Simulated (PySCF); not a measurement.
Precursor series Zn F-N(CH3)2. Gas-phase values, no solvent. One relaxed conformer stands for each flexible species; it need not be the lowest.

The charge on the central atom (meta-Löwdin) from two functionals at the same geometries (TPSS-D3(BJ)/def2-SVP), both in PySCF: PBE-D3(BJ)/def2-TZVP and TPSSh-D3(BJ)/def2-TZVP. 

```csv
species,PBE-D3(BJ)/def2-TZVP (e)
0 of 2 F replaced by N(CH3)2 ([Zn(F)2]),1.37
1 of 2 F replaced by N(CH3)2 ([Zn(F)(N(CH3)2)]),1.20
2 of 2 F replaced by N(CH3)2,1.07
```

Problem. What does TPSSh-D3(BJ)/def2-TZVP give for each?

Solution. 
- 0 of 2 F replaced by N(CH3)2 ([Zn(F)2]): 1.42
- 1 of 2 F replaced by N(CH3)2 ([Zn(F)(N(CH3)2)]): 1.25
- 2 of 2 F replaced by N(CH3)2: 1.12
Over these rows, drawn at random from the members with no instability flagged (it was tested for open shells, ions and some series alone), PBE minus TPSSh-D3(BJ): mean -0.05 e, from -0.05 e to -0.05 e.
